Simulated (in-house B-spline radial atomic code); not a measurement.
Inner levels of curium as electrons are removed. A shift is the extra binding of the orbital against the neutral atom ([Rn] 5f7 6d1 7s2). The density at the nucleus is averaged over the nuclear charge. Computed with a B-spline radial code for spherical atoms: Dirac-Hartree-Fock, average of the configuration, finite nuclei.

```csv
ion,configuration,shift of 1s1/2 (eV),radius of 1s1/2 (bohr),Σ<r²> (bohr²),change of density at nucleus (bohr⁻³)
Cm88+,[He] 2s2 2p4,10667.6,0.012778,0.018527,-372887
Cm89+,[He] 2s2 2p3,11354.8,0.012771,0.015493,-383002
Cm90+,[He] 2s2 2p2,12047.7,0.012764,0.012522,-393453
Cm91+,[He] 2s2 2p1,12746.4,0.012756,0.0096121,-404246
Cm92+,[He] 2s2,?,?,?,?
Cm93+,[He] 2s1,14116.6,0.012747,0.0035875,-973025
Cm94+,1s2,?,?,?,?
Cm95+,1s1,16846.7,0.012674,0.00022665,-4.50468e+06
```

Problem. Fill in the row of Cm92+.

Solution. shift of 1s1/2 (eV): 13450.9; radius of 1s1/2 (bohr): 0.012748; Σ<r²> (bohr²): 0.0067626; change of density at nucleus (bohr⁻³): -415392.

Problem. Fill in the row of Cm94+.

Solution. shift of 1s1/2 (eV): 14786.6; radius of 1s1/2 (bohr): 0.012741; Σ<r²> (bohr²): 0.00045822; change of density at nucleus (bohr⁻³): -1.53953e+06.

Time and hardware: 9 timed runs behind this took 0.09 to 2.5 s of wall time each (median 0.32 s), on one thread (processor not recorded).
